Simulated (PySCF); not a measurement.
C$_{2}$H$_{7}$AlO, charge +1, doublet, at a GFN2-xTB geometry (such geometries of metal compounds can be far from the true shape) (a state made from the parent by changing its charge; the spin is typed, not shown lowest). Base run: HF/6-31G* run with PySCF.

Input for PySCF:
```python
from pyscf import gto, scf

mol = gto.M(
    atom='''
Al    0.12779689   -0.03052487    0.08588032
C    -1.51252269   -1.23402075   -0.00667546
H    -1.27322400   -2.04556439   -0.69582901
H    -2.36258910   -0.64733562   -0.35584040
H    -1.66268311   -1.61638550    1.00500495
C    -0.10781616    1.62104602   -1.08220245
H     0.86563295    1.80676454   -1.54062769
H    -0.38685379    2.44208149   -0.41975372
H    -0.88151238    1.42220395   -1.82421624
O     1.44302723   -0.34467359    0.96972339
H     2.21768508   -0.52970412    1.49029835
''',
    basis='6-31g*',
    charge=1,
    spin=1,
    verbose=5,
)

mf = scf.UHF(mol)
mf.kernel()
```

Each row names what was changed in the base input (with any setting that the change needs).

```
change                                           ΔE vs base (mEh)  fitting functions
-----------------------------------------------  ----------------  -----------------
base                                                        0.000                  -
auxbasis = cc-pvtz-jkfit                                    0.052                568
auxbasis = even-tempered beta=2.0                           0.203                603
auxbasis = default (with mf = mf.density_fit())             0.070                483
auxbasis = even-tempered beta=3.0                          -0.280                404
auxbasis = cc-pvqz-jkfit                                    0.038                823
auxbasis = cc-pvdz-jkfit                                    0.070                483
auxbasis = def2-tzvp-ri                                     1.384                446
auxbasis = def2-universal-jfit                             1034.7                275
auxbasis = def2-universal-jkfit                             0.030                481
```

A fitting set is made for a task (jfit for Coulomb, jkfit for Coulomb and exchange, ri for correlation) and for a family of orbital bases.

Open shells are given as the SCF converged; they aren't shown to be the lowest states, and a large step between rows can be another state.
